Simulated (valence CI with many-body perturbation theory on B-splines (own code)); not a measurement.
**Hyperfine factors and g values of Lr LIV**

Calculated by valence CI with perturbative core correlation (CI+MBPT): four valence electrons over a frozen Dirac-Fock core [Kr] 4d10, a basis of 8 s, 8 p, 9 d, 9 f, 6 g, 3 h, 2 i functions for each j, with the one-electron correlation potential Σ1, the two-electron term Σ2, the three-electron term Σ3, Breit, model QED; selected CI, second order for the rest, scaled by the run's own slope (own B-spline code, finite nucleus).

No measured spectrum was set against this ion. As an estimate, large intervals hold to a few tenths of a per cent, small ones and those within an open d or f shell to about a per cent. Core correlation moves these levels by up to 13000 cm⁻¹, and in measured spectra 5 to 20 % of such shifts remained as error; rates that hang on mixing are uncertain with them. Only levels of the ground parity were solved; by the run's estimate the other parity begins above the list, which can be wrong where configurations are misplaced.

A/g_I is the dipole constant over the nuclear g factor μ/I (μ in nuclear magnetons, uniformly magnetised nucleus), B/Q the quadrupole constant per barn. Both hold the static response of the core; the bare values leave it out. Large factors of s and p1/2 electrons are usually good to 5 to 10 %; those of open d and f shells near neutrality can be off by tens of per cent, and small factors of p3/2, d and f electrons come from cancelling terms and can be off by a factor of two or in sign, in half-filled shells by more. B is blank for J = 1/2, where it vanishes, and for nearly pure S terms. Energies count from the lowest level. Levels with J = 0 are left out.

Levels are named by their leading jj configuration (3d3/2^4 stands for four electrons in 3d with j = 3/2), which in mixed levels can hold well under half, so a name can repeat and another be missing. Letters in brackets count levels of one name in rising energy.

```csv
Level,E (cm⁻¹),g,A/g_I (MHz),A/g_I bare,B/Q (MHz/b),B/Q bare
(4f5/2^4) J=4,0,0.780,21000,20400,-16100,-14700
(4f5/2^4) J=2,52429,0.852,20100,20000,13700,12500
(4f5/2^3 4f7/2) J=5 [a],187320,0.943,16000,16100,-11300,-10400
(4f5/2^3 4f7/2) J=4 [a],217690,0.946,16800,17000,-15100,-13600
(4f5/2^3 4f7/2) J=1 [a],230380,0.265,39400,36900,3150,2830
(4f5/2^3 4f7/2) J=6 [a],234590,0.963,15800,16100,-361,-433
(4f5/2^3 4f7/2) J=7,242520,0.979,15600,15900,11100,9820
(4f5/2^3 4f7/2) J=3 [a],244870,0.946,16900,17100,-14200,-12800
(4f5/2^3 4f7/2) J=8,247760,0.991,15300,15700,22800,20300
(4f5/2^3 4f7/2) J=2 [a],248540,0.778,21800,21300,-6720,-5980
(4f5/2^3 4f7/2) J=3 [b],255510,1.065,12300,12900,16500,15000
(4f5/2^3 4f7/2) J=2 [b],268040,1.291,5970,7650,-6460,-6130
(4f5/2^3 4f7/2) J=5 [b],288310,1.044,13400,14000,3170,2510
(4f5/2^3 4f7/2) J=4 [b],319830,1.107,11400,12200,21900,19600
(4f5/2^3 4f7/2) J=1 [b],343870,1.492,-3160,-1080,5770,5160
(4f5/2^3 4f7/2) J=4 [c],366400,1.078,12400,13200,4970,4360
(4f5/2^3 4f7/2) J=6 [b],370570,1.044,13600,14300,23000,20500
(4f5/2^3 4f7/2) J=5 [c],394970,1.103,12200,13200,35300,31900
(4f5/2^3 4f7/2) J=3 [c],397430,1.136,10200,11200,3020,2580
(4f5/2^3 4f7/2) J=2 [c],397610,1.246,6020,7310,16100,14600
(4f5/2^2 4f7/2^2) J=6 [a],404150,1.012,13600,13900,-5730,-5260
(4f5/2^2 4f7/2^2) J=7 [a],430180,1.044,13100,13600,2210,1830
(4f5/2^2 4f7/2^2) J=8 [a],442000,1.056,13000,13600,11600,10100
(4f5/2^2 4f7/2^2) J=4 [a],448720,0.995,15100,15500,-14700,-13100
(4f5/2^2 4f7/2^2) J=5 [a],451910,1.072,11700,12300,-4980,-4700
(4f5/2^2 4f7/2^2) J=2 [a],457230,0.976,15300,15600,2860,2470
(4f5/2^2 4f7/2^2) J=3 [a],460730,0.957,15800,15900,-11200,-10100
(4f5/2^2 4f7/2^2) J=1 [a],470910,1.006,14900,15400,-1930,-1800
(4f5/2^2 4f7/2^2) J=2 [b],474220,1.312,3630,5130,1400,1260
(4f5/2^2 4f7/2^2) J=9,476200,1.030,13600,14100,33300,30000
(4f5/2^2 4f7/2^2) J=8 [b],480810,1.008,14200,14700,17600,16000
(4f5/2^2 4f7/2^2) J=4 [b],484470,1.197,7500,8570,3310,2690
(4f5/2^2 4f7/2^2) J=5 [b],493290,1.033,14000,14600,-4830,-4360
(4f5/2^2 4f7/2^2) J=6 [b],494600,1.028,13700,14200,334,268
(4f5/2^2 4f7/2^2) J=2 [c],495270,0.724,24600,24000,1370,1440
(4f5/2^2 4f7/2^2) J=4 [c],503040,1.064,11100,11600,15800,14400
(4f5/2^2 4f7/2^2) J=3 [b],505350,1.138,9190,10000,9520,8620
(4f5/2^2 4f7/2^2) J=7 [b],505770,1.035,13800,14400,10400,9410
```

The calculation behind this took 3.7 min of wall time on one thread of Intel Xeon at 2.3 GHz. The host was shared, so the time is rough.
